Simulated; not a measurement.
Reaction (hydrogenolysis of a C–C bond): `C[C](F)(F)[GeH3]` + H₂ → `F[CH](F)[GeH3]` + CH₄

Gas-phase electronic energies from the program, PBE0-D4/def2-TZVP geometries. CBS: MP2 limit from def2 TZ/QZ plus the TZ coupled-cluster correction, frozen cores. This one scheme is used for every species. Functionals use def2-TZVPP. For Ge outer-core shells are correlated without core-valence functions, which leaves a few kJ/mol of doubt a bond. Scalar relativity is left out up to krypton.

| level | ΔE (kJ/mol) |
| --- | --- |
| PBE-D4 | -38.6 |
| ωB97X-V | -38.8 |
| ωB97M-V | -38.5 |
| B2PLYP | -46.4 |
| SCS-MP2/def2-TZVPP | -41.4 |
| HF/def2-QZVPP | -60.7 |
| HF/CBS(def2) | -60.7 |
| CCSD/CBS(def2) | -41.2 |

Problem. What does CCSD(T)/CBS give? (An estimate is asked.)

Solution. The calculation gave: -36.9 kJ/mol. The listed levels differ from it by -1.7, -1.9, -1.6, -9.5, -4.5, -23.8, -23.8, -4.3 kJ/mol.

Largest T1 diagnostic among the species: 0.012.

In def2-TZVPP, CCSD(T) changes the Hartree–Fock value by +20.7 kJ/mol (the triples alone add +4.3 kJ/mol) and MP2 changes it by +23.8 kJ/mol. The D4 term adds +9.2 kJ/mol with B3LYP and +5.0 kJ/mol with PBE0; it sums over pairs of atoms, weighted by their polarisabilities, and B3LYP, whose exchange is more repulsive, gets the larger term.

B3LYP here is the variant with VWN-RPA as its local correlation; programs differ in this.

CCSD(T)/CBS has its own doubt, a few kJ/mol and more with outer-core shells, so smaller differences from it don't rank the levels.

Wall-clock times of runs on species here (2 to 11 atoms): B97M-V/def2-TZVPP single point (3 runs), 0.15 to 12 s each on 2 threads; CCSD(T)/def2-TZVPP single point (4 runs), 0.1 s to 5.4 min each on 2 to 4 threads. They ran on Arm Neoverse V1 or Arm Neoverse V2 (where recorded). Some hosts were shared, so the times are rough. The program was a development build.
